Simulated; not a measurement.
All-electron atom: Lr LXXII in [Ar] 3d10 4s2 4p2.

Method: Dirac Kohn-Sham, PBE, spin-unpolarised, spherical densities, point nucleus; open shells are shared between the two j in proportion to 2j + 1; computed with a radial shooting solver on a logarithmic mesh with Libxc functionals.

Energy parts (Ry):
| part | energy |
|---|---|
| total | -66111.7476 |
| kinetic | 90645.4621 |
| electron-nucleus | -165677.6826 |
| Hartree | 9721.9900 |
| exchange-correlation | -801.5171 |

Orbitals (lengths in bohr, moments of r in powers of bohr; <r^-3> diverges for s and p1/2):
orbital,occ.,eigenvalue (Ry),<r^-3>,<r^4>,<r^2>
1s1/2,2,-11664.68,-,1.033e-07,0.0001856
2s1/2,2,-2560.143,-,0.00001304,0.002673
2p1/2,2,-2488.411,-,7.181e-06,0.001790
2p3/2,4,-1983.051,53990,0.00001694,0.002934
3s1/2,2,-910.5312,-,0.0004345,0.01693
3p1/2,2,-879.5773,-,0.0003581,0.01498
3p3/2,4,-754.7490,14820,0.0006439,0.02042
3d3/2,4,-711.0334,2673,0.0003853,0.01497
3d5/2,6,-687.2402,1913,0.0004504,0.01636
4s1/2,2,-447.9799,-,0.005963,0.06540
4p1/2,0.666667,-434.2765,-,0.005626,0.06293
4p3/2,1.33333,-390.0620,5532,0.008621,0.07840

The highest occupied level is 4p3/2 at -5307.1 eV. Summed over all electrons, <r^2> = 0.6019 bohr^2, which gives a Langevin (diamagnetic) susceptibility term of -0.477 x 10^-6 cm^3/mol. For comparison, the ionisation energy in NIST's Atomic Spectra Database is 5920 eV (theoretical). In exact Kohn-Sham theory the highest level is minus the ionisation energy, but local and semilocal functionals leave it too shallow, through self-interaction and a potential that decays too fast; potentials with the right tail come closer.

Beside tabulated values, note that spin-unpolarised runs miss the spin-polarisation part of the exchange energy of open shells.

The calculation behind this took 0.08 s (wall time) on one thread (processor not recorded).
